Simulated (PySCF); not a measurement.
Choosing a molecule for a target property.

Each SMILES stands for a single optimised conformer of the isolated species, non-relativistic unless stated; the electronic structure was computed with PySCF and density fitting.

The conformers computed, where there is a choice (atom-mapped SMILES and torsion angles):
- `[CH3:1][C:2](=[O:3])[P@@:4]([CH3:5])(=[NH:6])[C:7]([F:8])([F:9])[F:10]`: C1–C2–P4–C5 -164°, C2–P4–C7–F8 179°
- `[CH2:1]=[CH:2][c:3]1[o:4][c:5]2[cH:6][cH:7][cH:8][cH:9][c:10]2[p:11]1`: C1–C2–C3–O4 0°
- `[O:1]=[CH:2][NH:3][C:4]1=[CH:5][O:6][CH2:7][CH2:8]1`: O1–C2–N3–C4 0°, C2–N3–C4–C5 179°
- `[CH:1]#[C:2][C:3](=[O:4])[OH:5]`: H–O5–C3–C2 180°
- `[O:1]=[CH:2]/[C:3]([SiH3:4])=[CH:5]/[O:6][C:7]([F:8])([F:9])[F:10]`: O1–C2–C3–Si4 0°, C3–C5–O6–C7 180°, C5–O6–C7–F8 180°
- `[CH3:1][NH:2][P:3]([CH:4]([CH3:5])[CH3:6])[C:7]([F:8])([F:9])[F:10]`: C1–N2–P3–C4 -169°, N2–P3–C4–C5 69°, N2–P3–C7–F8 53°
- `[CH3:1][C:2](=[O:3])/[N:4]=[CH:5]/[CH:6]=[CH:7]\[F:8]`: C1–C2–N4–C5 104°, N4–C5–C6–C7 179°
- `[F:1][CH2:2][C:3]([F:4])([F:5])[C:6]([F:7])([F:8])[C:9]([F:10])([F:11])[F:12]`: F1–C2–C3–F4 -59°, C2–C3–C6–F7 58°, C3–C6–C9–F10 61°

Task: Wanted: smallest rotational constant above 1 GHz (GFN2-xTB) and HOMO energy below -8.2 eV (PBE0/pcSseg-1), at GFN2-xTB geometries. Which candidate meets both?
A. `CC(=O)[P@@](C)(=N)C(F)(F)F`
B. `C#CC(=O)O`
C. `C=Cc1oc2ccccc2p1`
D. `C1(NC=O)CCOC=1`
E. `O=C/C([SiH3])=C/OC(F)(F)F`

Result: B. Computed values:
```csv
species,smallest rotational constant,HOMO energy
O=C/C([SiH3])=C/OC(F)(F)F,0.469 GHz,-8.00 eV
C=Cc1oc2ccccc2p1,0.547 GHz,-6.27 eV
CC(=O)[P@@](C)(=N)C(F)(F)F,0.917 GHz,-7.26 eV
C1(NC=O)CCOC=1,1.114 GHz,-5.67 eV
C#CC(=O)O,3.111 GHz,-8.46 eV
```

Task: Wanted: dipole moment between 2 D and 3 D (PBE0/pcSseg-1) and HOMO–LUMO gap above 5 eV (PBE0/pcSseg-1), at GFN2-xTB geometries. Which candidate meets both?
A. `CC(=O)[P@@](C)(=N)C(F)(F)F`
B. `C=CC1=PC2=CC=CC=C2O1`
C. `FCC(F)(F)C(F)(F)C(F)(F)F`
D. `CC(=O)/N=C/C=C\F`
E. `FC(P(NC)C(C)C)(F)F`

Result: E. Computed values:
```
                   species  dipole moment  HOMO–LUMO gap
      C=CC1=PC2=CC=CC=C2O1         0.97 D        4.33 eV
CC(=O)[P@@](C)(=N)C(F)(F)F         1.52 D        5.54 eV
  FCC(F)(F)C(F)(F)C(F)(F)F         1.88 D       10.75 eV
        FC(P(NC)C(C)C)(F)F         2.21 D        7.68 eV
          CC(=O)/N=C/C=C\F         4.26 D        5.38 eV
```

Timing: 8 timed runs behind this (PBE0/pcSseg-1 NMR shielding; inputs of 7 to 21 atoms) took 5.9 s to 1.8 min of wall time each (median 48 s), on one thread of Arm Neoverse V1 or Intel Xeon at 2.7 GHz (where recorded). Some hosts were shared, so the times are rough.
